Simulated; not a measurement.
Input:

Input:
```yaml
crystal:
  periodic: [false, false, false]
  atoms:
    - {symbol: C, position_ang: [1.28908202, 0.05065326, -0.02399096]}
    - {symbol: C, position_ang: [0.04829639, -0.16914329, 0.32237893]}
    - {symbol: O, position_ang: [-1.03402321, 0.19774149, -0.43129402]}
    - {symbol: H, position_ang: [2.26967487, -0.13066286, 0.37328434]}
    - {symbol: H, position_ang: [-0.18180107, -0.67394422, 1.26367613]}
    - {symbol: H, position_ang: [-1.83995856, -0.06638461, 0.02306391]}
basis:
  gaussian:
    orbitals: def2-TZVPD
hamiltonian:
  xc: {name: LC-wPBE}
magnetization: {spin_polarized: true, initial_magnetization: 1}
output: {forces: true}
```

Problem. Which total energy does the run end on?

Solution. -153.08296 Eh (LC-wPBE/def2-TZVPD). The basis has 141 functions.

It need not be the lowest isomer of its formula.
